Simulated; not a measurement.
Isolated molecules relaxed with PBE0-D4/def2-TZVP; ΔE leaves out vibrations. CCSD(T)/CBS is the MP2 limit (def2-TZVPP, def2-QZVPP) plus CCSD(T) − MP2 in def2-TZVPP, frozen cores. This one scheme is used for every species. Functionals use def2-TZVPP. For Br outer-core shells are correlated without core-valence functions, which leaves a few kJ/mol of doubt a bond. Scalar relativity is left out up to krypton. One conformer a species, not always the lowest.

`FC[SiH2]CBr` + H–F → `FCBr` + `FC[SiH3]`  (substitution at a C–Si bond)

```json
{"level": "PBE0-D4", "ΔE (kJ/mol)": "84.4"}
{"level": "ωB97X-V", "ΔE (kJ/mol)": "77.4"}
{"level": "ωB97M-V", "ΔE (kJ/mol)": "83.3"}
{"level": "HF/def2-QZVPP", "ΔE (kJ/mol)": "63.1"}
```

What does CCSD(T)/CBS give? (Estimate.)

The calculation gave: +96.1 kJ/mol. The listed levels differ from it by -11.7, -18.7, -12.8, -33.0 kJ/mol.

Largest T1 diagnostic among the species: 0.011.

The D4 term adds +12.4 kJ/mol with B3LYP and +7.0 kJ/mol with PBE0; it sums over pairs of atoms, weighted by their polarisabilities, and B3LYP, whose exchange is more repulsive, gets the larger term. In def2-TZVPP, CCSD(T) changes the Hartree–Fock value by +26.3 kJ/mol (the triples alone add +2.1 kJ/mol) and MP2 changes it by +37.9 kJ/mol. From PBE to PBE0 (25 % exact exchange), in def2-TZVPP and without D4, ΔE moves by +7.1 kJ/mol.

B3LYP here is the variant with VWN-RPA as its local correlation; programs differ in this.

CCSD(T)/CBS has its own doubt, a few kJ/mol and more with outer-core shells, so smaller differences from it don't rank the levels.

Wall-clock times of runs on species here (2 to 11 atoms): CCSD(T)/def2-QZVPP single point, 0.75 s on 2 threads; wB97X-V/def2-TZVPP single point (4 runs), 0.4 to 14 s each on 2 threads; CCSD(T)/def2-TZVPP single point (4 runs), 0.25 to 23 s each on 2 threads, plus one NVIDIA H100 GPU for one of the runs; PBE0-D4/def2-TZVP vibrational analysis (3 runs), 1.2 to 55 s each on 2 threads. They ran on AMD EPYC 7R13 or Arm Neoverse V2 (where recorded). Some hosts and some GPUs were shared, and the program was a development build.
